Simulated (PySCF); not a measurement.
Run record: geometry optimisation, `C[C@@]([AsH2])(C[AsH2])C(F)F`.

Computed with PBE0-D3(BJ)/def2-SVP geometry optimisation, gas phase (PySCF 2.14.0). Start geometry: GFN2-xTB. The input is one job of a driver script: a line of settings, then coordinates in Å.

Input:
```
{"job": {"xc": "PBE0", "basis": "def2-SVP", "d3": "d3bj", "grid": 1, "kind": "geom"}, "charge": 0, "multiplicity": 1}
C     -0.528172    -0.035453    -1.354173
C     -0.409297     0.025873     0.162237
As    -2.001067    -0.824329     1.077809
C      0.871560    -0.637745     0.654201
As     2.555634     0.325998     0.171146
C     -0.434253     1.465773     0.627438
F     -1.672455     2.004044     0.452523
F      0.418444     2.257140    -0.082477
H      0.343219     0.429008    -1.823843
H     -1.420378     0.495176    -1.688235
H     -0.591601    -1.073427    -1.683487
H     -2.978016    -0.463725     0.002566
H     -1.773084    -2.146350     0.393542
H      0.851795    -0.692867     1.753273
H      0.911744    -1.664359     0.275849
H      3.409014    -0.841271     0.593243
H      2.611399    -0.197308    -1.235351
H     -0.173245     1.580139     1.692084
```

Output:
```
step   0  E = -4828.13546685  max force = 0.012330
step   1  E = -4828.13891191  max force = 0.003994
step   2  E = -4828.13909561  max force = 0.001082
step   3  E = -4828.13912345  max force = 0.000543
step   4  E = -4828.13915069  max force = 0.000953
step   5  E = -4828.13917019  max force = 0.001461
step   6  E = -4828.13917997  max force = 0.000905
step   7  E = -4828.13919045  max force = 0.000342
optimisation converged
```

Energies in Eh; «max force» is the largest Cartesian gradient component in Eh/bohr.

Task: How much energy does the optimisation release, in kcal/mol?

Result: E(step 0) − E(last step) = 0.003724 Eh, which is 2.3 kcal/mol.

Task: Give the first gradient maximum in eV/Å.

Result: With 1 Eh/bohr = 51.422 eV/Å, 0.634 eV/Å.

In short: final energy -4828.13919 Eh after 7 steps; dipole 1.97 D.

Task: Where do the atoms end?

Result: 0.113 Å rms from the input after alignment:
```
atom  x, y, z in Å
C1    -0.4697    0.0188   -1.3453
C2    -0.3897    0.1466    0.1711
As3   -1.9297   -0.7816    1.0945
C4     0.8738   -0.4922    0.7546
As5    2.6291    0.3875    0.3533
C6    -0.5051    1.6064    0.5816
F7    -1.7385    2.0863    0.2868
F8     0.3823    2.3701   -0.1045
H9     0.3586    0.5588   -1.8296
H10   -1.4108    0.4376   -1.7275
H11   -0.4136   -1.0372   -1.6465
H12   -2.9537   -0.5501   -0.0087
H13   -1.5403   -2.1472    0.5380
H14    0.8204   -0.5126    1.8568
H15    0.9294   -1.5374    0.4200
H16    3.4181   -0.8895    0.6429
H17    2.6141    0.0893   -1.1428
H18   -0.3242    1.7614    1.6605
```

The run took about 3 min of CPU time (one thread, shared machine).
Labels such as C1 count atoms from 1, the log's own numbers from 0.
